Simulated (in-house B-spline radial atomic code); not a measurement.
Ionisation energies along the 26-electron series, configuration 1s2 2s2 2p6 3s2 3p6 3d3/2(4) 3d5/2(4), as differences of self-consistent energies. Dirac energy differences include first-order Breit, QED and recoil terms. NIST's values go from ground level to ground level; the uncertainty of those that are theory runs from under 0.1 % in few-electron ions to several per cent in heavy many-electron ones. Computed with an all-electron radial atomic-structure program (B-spline basis): Dirac-Hartree-Fock, jj configuration that fills j = l - 1/2 first, finite nuclei.

A number in brackets counts the electrons of a j subshell.

| ion | configuration after | ionisation energy (eV) | IE/(q+1)² (eV) | -ε less Coulomb ΔSCF (eV) | Breit and QED recoil part (eV) | tabulated value (eV) | tabulated kind | computed minus tabulated (eV) |
| --- | --- | --- | --- | --- | --- | --- | --- | --- |
| Pb56+ | [Ar] 3d3/2(4) 3d5/2(3) | 5708.6 | 1.757 | 3.3242 | -4.0495 | 5703 | tabulated theory | 6 |
| Bi57+ | [Ar] 3d3/2(4) 3d5/2(3) | 5897.4 | 1.7531 | 3.3231 | -4.2615 | 5892 | tabulated theory | 5 |
| Po58+ | [Ar] 3d3/2(4) 3d5/2(3) | ? | ? | ? | ? | ? | tabulated theory | ? |
| At59+ | [Ar] 3d3/2(4) 3d5/2(3) | 6284.1 | 1.7456 | 3.3207 | -4.707 | 6279 | tabulated theory | 5 |
| Rn60+ | [Ar] 3d3/2(4) 3d5/2(3) | 6482.0 | 1.742 | 3.3194 | -4.9406 | 6476 | tabulated theory | 6 |
| Fr61+ | [Ar] 3d3/2(4) 3d5/2(3) | 6683.0 | 1.7385 | 3.3179 | -5.1817 | 6678 | tabulated theory | 5 |
| Ra62+ | [Ar] 3d3/2(4) 3d5/2(3) | ? | ? | ? | ? | ? | tabulated theory | ? |
| Ac63+ | [Ar] 3d3/2(4) 3d5/2(3) | 7094.1 | 1.732 | 3.3148 | -5.6868 | 7088 | tabulated theory | 6 |
| Th64+ | [Ar] 3d3/2(4) 3d5/2(3) | 7304.2 | 1.7288 | 3.3131 | -5.951 | 7299 | tabulated theory | 5 |
| Pa65+ | [Ar] 3d3/2(4) 3d5/2(3) | 7517.4 | 1.7258 | 3.3113 | -6.2231 | 7510 | tabulated theory | 7 |
| U66+ | [Ar] 3d3/2(4) 3d5/2(3) | 7733.7 | 1.7228 | 3.3094 | -6.5033 | 7730 | tabulated theory | 4 |
| Np67+ | [Ar] 3d3/2(4) 3d5/2(3) | 7953.1 | 1.72 | 3.3074 | -6.7915 | 7950 | tabulated theory | 3 |
| Pu68+ | [Ar] 3d3/2(4) 3d5/2(3) | 8175.5 | 1.7172 | 3.3053 | -7.0882 | 8170 | tabulated theory | 5 |
| Am69+ | [Ar] 3d3/2(4) 3d5/2(3) | ? | ? | ? | ? | ? | tabulated theory | ? |
| Cm70+ | [Ar] 3d3/2(4) 3d5/2(3) | 8629.5 | 1.7119 | 3.3008 | -7.7065 | 8620 | tabulated theory | 9 |

(1) Fill in the row of Po58+.

(2) Fill in the row of Ra62+.

(3) Fill in the row of Am69+.

Results:

(1) ionisation energy (eV): 6089.2; IE/(q+1)² (eV): 1.7493; -ε less Coulomb ΔSCF (eV): 3.3219; Breit and QED recoil part (eV): -4.4807; tabulated value (eV): 6084; computed minus tabulated (eV): 5.

(2) ionisation energy (eV): 6887.0; IE/(q+1)² (eV): 1.7352; -ε less Coulomb ΔSCF (eV): 3.3164; Breit and QED recoil part (eV): -5.4304; tabulated value (eV): 6881; computed minus tabulated (eV): 6.

(3) ionisation energy (eV): 8400.9; IE/(q+1)² (eV): 1.7145; -ε less Coulomb ΔSCF (eV): 3.3031; Breit and QED recoil part (eV): -7.3932; tabulated value (eV): 8390; computed minus tabulated (eV): 11.

Run times: 30 timed runs behind this took 0.24 to 0.45 s of wall time each (median 0.38 s), on one thread (processor not recorded).
